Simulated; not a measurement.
Am+, 94 electrons, occupied as [Xe] 4f14 5d10 5f7 6p6 7s1 6f2 (not the ground configuration).

Calculated with a radial shooting solver on a logarithmic mesh with Libxc functionals: Dirac Kohn-Sham, PBE, spin-unpolarised, spherical densities, point nucleus; open shells fill j = l - 1/2 first.

Energy parts (Ry):
total: -61032.4518
kinetic: 76343.5381
electron-nucleus: -158868.2046
Hartree: 22507.4877
exchange-correlation: -1015.2731

Orbitals (lengths in bohr, moments of r in powers of bohr):
[
 {"orbital": "1s1/2", "occ.": "2", "eigenvalue (Ry)": "-9213.852", "<1/r>": "130.7"},
 {"orbital": "2s1/2", "occ.": "2", "eigenvalue (Ry)": "-1743.173", "<1/r>": "33.25"},
 {"orbital": "2p1/2", "occ.": "2", "eigenvalue (Ry)": "-1681.995", "<1/r>": "33.10"},
 {"orbital": "2p3/2", "occ.": "4", "eigenvalue (Ry)": "-1351.309", "<1/r>": "23.65"},
 {"orbital": "3s1/2", "occ.": "2", "eigenvalue (Ry)": "-445.6828", "<1/r>": "12.04"},
 {"orbital": "3p1/2", "occ.": "2", "eigenvalue (Ry)": "-417.9997", "<1/r>": "11.92"},
 {"orbital": "3p3/2", "occ.": "4", "eigenvalue (Ry)": "-341.1502", "<1/r>": "9.416"},
 {"orbital": "3d3/2", "occ.": "4", "eigenvalue (Ry)": "-298.1356", "<1/r>": "9.320"},
 {"orbital": "3d5/2", "occ.": "6", "eigenvalue (Ry)": "-282.8467", "<1/r>": "8.834"},
 {"orbital": "4s1/2", "occ.": "2", "eigenvalue (Ry)": "-116.8497", "<1/r>": "5.160"},
 {"orbital": "4p1/2", "occ.": "2", "eigenvalue (Ry)": "-104.2813", "<1/r>": "5.042"},
 {"orbital": "4p3/2", "occ.": "4", "eigenvalue (Ry)": "-83.92170", "<1/r>": "4.183"},
 {"orbital": "4d3/2", "occ.": "4", "eigenvalue (Ry)": "-64.16385", "<1/r>": "4.007"},
 {"orbital": "4d5/2", "occ.": "6", "eigenvalue (Ry)": "-60.46354", "<1/r>": "3.836"},
 {"orbital": "4f5/2", "occ.": "6", "eigenvalue (Ry)": "-34.45614", "<1/r>": "3.581"},
 {"orbital": "4f7/2", "occ.": "8", "eigenvalue (Ry)": "-33.46546", "<1/r>": "3.517"},
 {"orbital": "5s1/2", "occ.": "2", "eigenvalue (Ry)": "-27.50550", "<1/r>": "2.310"},
 {"orbital": "5p1/2", "occ.": "2", "eigenvalue (Ry)": "-22.51807", "<1/r>": "2.195"},
 {"orbital": "5p3/2", "occ.": "4", "eigenvalue (Ry)": "-17.52012", "<1/r>": "1.873"},
 {"orbital": "5d3/2", "occ.": "4", "eigenvalue (Ry)": "-10.25928", "<1/r>": "1.653"},
 {"orbital": "5d5/2", "occ.": "6", "eigenvalue (Ry)": "-9.51511", "<1/r>": "1.587"},
 {"orbital": "5f5/2", "occ.": "6", "eigenvalue (Ry)": "-1.82674", "<1/r>": "1.088"},
 {"orbital": "5f7/2", "occ.": "1", "eigenvalue (Ry)": "-1.73131", "<1/r>": "1.061"},
 {"orbital": "6s1/2", "occ.": "0", "eigenvalue (Ry)": "-5.30932", "<1/r>": "0.9828"},
 {"orbital": "6p1/2", "occ.": "2", "eigenvalue (Ry)": "-3.81580", "<1/r>": "0.8792"},
 {"orbital": "6p3/2", "occ.": "4", "eigenvalue (Ry)": "-2.94892", "<1/r>": "0.7506"},
 {"orbital": "6d3/2", "occ.": "0", "eigenvalue (Ry)": "-1.23845", "<1/r>": "0.5453"},
 {"orbital": "6d5/2", "occ.": "0", "eigenvalue (Ry)": "-1.16180", "<1/r>": "0.5226"},
 {"orbital": "6f5/2", "occ.": "2", "eigenvalue (Ry)": "-0.23476", "<1/r>": "0.1936"},
 {"orbital": "6f7/2", "occ.": "0", "eigenvalue (Ry)": "-0.23271", "<1/r>": "0.1918"},
 {"orbital": "7s1/2", "occ.": "1", "eigenvalue (Ry)": "-1.15742", "<1/r>": "0.4043"},
 {"orbital": "7p1/2", "occ.": "0", "eigenvalue (Ry)": "-0.81113", "<1/r>": "0.3394"},
 {"orbital": "7p3/2", "occ.": "0", "eigenvalue (Ry)": "-0.68074", "<1/r>": "0.2956"}
]

The highest occupied level is 6f5/2 at -3.194 eV. The configuration is held as typed, so some empty levels lie below it. The density falls to 0.001 e/bohr^3 at r = 5.62 bohr. Summed over all electrons, <r^2> = 148.1 bohr^2, which gives a Langevin (diamagnetic) susceptibility term of -117 x 10^-6 cm^3/mol.

The run behind this took 0.28 s of wall time on one thread (processor not recorded).
